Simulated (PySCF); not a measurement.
# A series of derivatives of Cl[SiH2]CC1CC1

Parent skeleton `[Cl:1][SiH2:2][CH2:3][CH:4]1[CH2:5][CH2:6]1`; one hydrogen on atom 2 is replaced by X. Hydrogens on one atom are averaged.

- NMR shieldings at PBE0/pcSseg-1/GIAO
- coordinates at the GFN2-xTB level
- code: PySCF
- non-relativistic, fast rotation and ring inversion assumed for equivalent nuclei, in vacuum, one conformer

References, each an isolated molecule treated in the same way: 35Cl vs HCl; 29Si and 13C and 1H against TMS.

Parent (X = H): Cl1 -75.3, Si2 -14.9, C3 26.2, C4 8.0, C5 8.7, C6 8.7, H(Si2) 5.14, H(C3) 0.77, H(C4) 1.01 ppm. Effects are Δδ = δ(X) − δ(H), positive for deshielding.

Known members:
```
          X    Cl1    Si2    C3    C4    C5    C6  H(Si2)  H(C3)  H(C4)
isopropenyl  +50.7  +11.7  +4.0  +0.1  +0.8  -0.9   +0.12  +0.20  -0.36
       SCH3  +66.8  +33.0  +1.1  -0.6  +0.8  -1.2   +0.63  +0.14  -0.07
      CH2Cl  +45.1  +16.7  -3.8  -1.4  -0.9  -2.0   -0.02  +0.14  -0.16
    CH2SiH3  +58.9  +25.4  -2.2  -0.6  -0.5  -1.9   +0.18  -0.01  -0.02
      CHCl2  +53.6  +15.5  -4.0  -1.7  +0.9  -1.1   -0.09  +0.39  -0.23
```

Four more derivatives gave (Δδ, ppm):
| compound | Cl1 | Si2 | C3 | C4 | C5 | C6 | H(Si2) | H(C3) | H(C4) |
| --- | --- | --- | --- | --- | --- | --- | --- | --- | --- |
| 1 | +55.1 | -8.9 | +1.7 | -0.6 | -0.4 | -0.3 | +0.18 | -0.03 | -0.01 |
| 2 | +74.9 | +18.8 | +0.6 | -1.7 | -1.1 | -2.5 | +0.52 | +0.27 | -0.16 |
| 3 | +102.4 | +7.8 | +2.9 | -0.9 | +0.3 | -1.7 | +0.28 | -0.06 | -0.16 |
| 4 | +58.2 | +29.9 | +2.7 | +0.1 | +0.3 | -1.0 | -0.62 | +0.21 | -0.22 |

**Question.** Their substituents are OCH3, OCOCH3, cPr, propynyl. Which is which?

**Answer.** 1: X = propynyl (CC#C[Si@@H](Cl)CC1CC1); 2: X = OCOCH3 (CC(=O)O[Si@@H](Cl)CC1CC1); 3: X = OCH3 (CO[Si@@H](Cl)CC1CC1); 4: X = cPr (Cl[Si@H](CC1CC1)C1CC1).

Time and hardware: 10 timed runs behind this (PBE0/pcSseg-1 NMR shielding; inputs of 15 to 22 atoms) took 18 to 91 s of wall time each (median 51 s), on one thread of Arm Neoverse N1 or Arm Neoverse V2. The hosts were shared, so the times are rough.
